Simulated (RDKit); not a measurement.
Job for RDKit: UFF on HIOSi (SMILES O[Si]I), a point of a torsion scan.

```python
from rdkit import Chem
from rdkit.Chem import AllChem, rdDetermineBonds

blocks = [
'''4

O    -1.05727059    0.11794178    0.20643172
Si    0.23072486    1.02882061   -0.09352197
I     0.60803783    0.64449322   -2.55209379
H    -1.37677468   -0.69178142   -0.18994522
''',
]
mol = None
for b in blocks:
    f = Chem.MolFromXYZBlock(b)
    rdDetermineBonds.DetermineBonds(f, charge=0)
    mol = f if mol is None else Chem.CombineMols(mol, f)
Chem.SanitizeMol(mol)
print(Chem.MolToSmiles(Chem.RemoveHs(mol)))
ff = AllChem.UFFGetMoleculeForceField(mol, vdwThresh=100.0, ignoreInterfragInteractions=False)
e = ff.CalcEnergy()
print(f'UFF energy {e:.6f} kcal/mol')
```

Output:

```
UFFTYPER: Warning: hybridization set to SP3 for atom 1
UFFTYPER: Unrecognized charge state for atom: 1
[H]/[O+]=[Si-]\I
UFF energy 19.552340 kcal/mol
```

The run finished, but UFF has no parameters for this charge state of silicon (atom 1) and treated it as sp³ Si, so the energy can't be trusted. RDKit also read the geometry as the zwitterion H–O⁺=Si⁻–I rather than the singly bonded silylene O[Si]I.

Cost: roughly 0.020 core-seconds.
